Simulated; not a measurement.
A set of 12 reactions (substitution), with CCSD(T)/CBS values in kJ/mol:

| reaction | ΔE |
| --- | --- |
| `BC1=CB1` + H–F → `FC1=CB1` + BH₃ | 146.4 |
| `C[SiH2]NC=S` + `N[SiH2]C=O` → `CN[SiH2]C=O` + `[SiH3]NC=S` | 97.8 |
| `[CH3][Ge]([Cl])([Cl])[Cl]` + `OB(O)O[SiH3]` → `COB(O)O[SiH3]` + `[Cl][GeH]([Cl])[Cl]` | 123.4 |
| `C=CCC[SiH3]` + `FC(F)(F)S` → `C=CSC(F)(F)F` + `CC[SiH3]` | 6.5 |
| `C[NH][Al]([CH3])[Cl]` + `C[N](C)[In]([OH])[O][SiH3]` → `C[O][In]([O][SiH3])[N](C)C` + `[CH3][Al]([NH2])[Cl]` | 18.7 |
| `B[C](=C)[SnH3]` + `NCF` → `BC(=C)NCF` + `[SnH4]` | 23.2 |
| `C[CH](C)[Mg][NH2]` + `[CH3][In]([NH2])[OH]` → `C[O][In]([CH3])[NH2]` + `C[CH2][Mg][NH2]` | 50.6 |
| `[CH3][SnH]([OH])[SH]` + `FB(S)Cl` → `CSB(F)Cl` + `[OH][SnH2][SH]` | 47.7 |
| `CNC` + `CNC(C)=O` → `CC(=O)N(C)C` + CH₃NH₂ | 1.1 |
| `BCCO` + `NBO` → `OBNCO` + `BC` | 9.6 |
| `COC(C)S` + CH₃OH → `COC(C)OC` + H₂S | 1.6 |
| `B[C@@H](F)[Si@@H](N)F` + HCl → `BC(F)Cl` + `N[SiH2]F` | 51.3 |

Calculated with an electronic-structure code (gas phase, PBE0-D4/def2-TZVP geometries, no zero-point term in ΔE). CCSD(T)/CBS is the MP2 limit (def2-TZVPP, def2-QZVPP) plus CCSD(T) − MP2 in def2-TZVPP, frozen cores. This one scheme is used for every species. Functionals use def2-TZVPP. B3LYP here is the variant with VWN-RPA as its local correlation; programs differ in this. def2 core potentials past Kr. For Ge, In, Mg, Sn outer-core shells are correlated without core-valence functions, which leaves a few kJ/mol of doubt a bond. Scalar relativity is left out up to krypton. One conformer a species, not always the lowest. Close contacts that the SMILES don't draw, and that count in the energies: Cl···B 2.15 Å in `BC(F)Cl`.

Task: Give the mean, mean absolute and largest difference (level minus CCSD(T)/CBS, kJ/mol) for: PBE-D4, B3LYP-D4, B2PLYP, PBE, PBE0, B3LYP, HF/def2-TZVPP, MP2/def2-TZVPP, CCSD(T)/def2-TZVPP, HF/def2-QZVPP, SCS-MP2/def2-QZVPP, HF/CBS(def2), MP2/CBS(def2), CCSD/CBS(def2). (An estimate is asked.)

Result: The calculation gave: 
```
             level  mean  mean absolute  largest
            PBE-D4  -5.2            6.4    -21.4
          B3LYP-D4  -6.2            6.7    -15.9
            B2PLYP  -4.8            5.5    -14.2
               PBE  -6.1            7.5    -20.7
              PBE0  -4.5            5.6    -17.5
             B3LYP  -7.7            8.9    -21.2
     HF/def2-TZVPP  -9.6           14.1    -56.9
    MP2/def2-TZVPP   1.6            2.8      8.4
CCSD(T)/def2-TZVPP  -2.4            2.7     -7.4
     HF/def2-QZVPP  -9.8           14.2    -56.4
SCS-MP2/def2-QZVPP  -0.7            1.9     -7.3
      HF/CBS(def2)  -9.8           14.2    -56.3
     MP2/CBS(def2)   4.0            5.0     12.9
    CCSD/CBS(def2)  -0.1            2.1     -6.8
```

The largest T1 diagnostic in the set is 0.017, for `[SiH3]NC=S` (customary mark 0.02).

CCSD(T)/CBS is a level of theory with its own doubt, and the functionals carry their triple-zeta basis error, so these figures describe this set and don't rank the functionals.

Wall-clock times of runs on species here (2 to 20 atoms): PBE-D4/def2-TZVPP single point (48 runs), 0.2 to 9.6 s each on 2 to 4 threads, plus one NVIDIA H100 GPU for 6 of the runs; PBE0-D4/def2-TZVPP single point (48 runs), 0.15 to 11 s each on 2 to 4 threads, plus one NVIDIA H100 GPU for 6 of the runs; CCSD(T)/def2-QZVPP single point (9 runs), 0.75 to 87 s each on 2 threads, plus one NVIDIA H100 GPU for 4 of the runs; MP2/def2-QZVPP single point (39 runs), 3.1 to 39 s each on 2 to 4 threads, plus one NVIDIA H100 GPU for 7 of the runs; CCSD(T)/def2-TZVPP single point (48 runs), 0.25 s to 14 min each on 2 to 4 threads, plus one NVIDIA H100 GPU for 8 of the runs; PBE0-D4/def2-TZVP vibrational analysis (38 runs), 1.2 s to 5.4 min each on 2 to 4 threads, plus one NVIDIA H100 GPU for 3 of the runs. They ran on various AMD EPYC, Arm Neoverse and Intel Xeon processors (where recorded). Some hosts and some GPUs were shared, so the times are rough. The program was a development build.
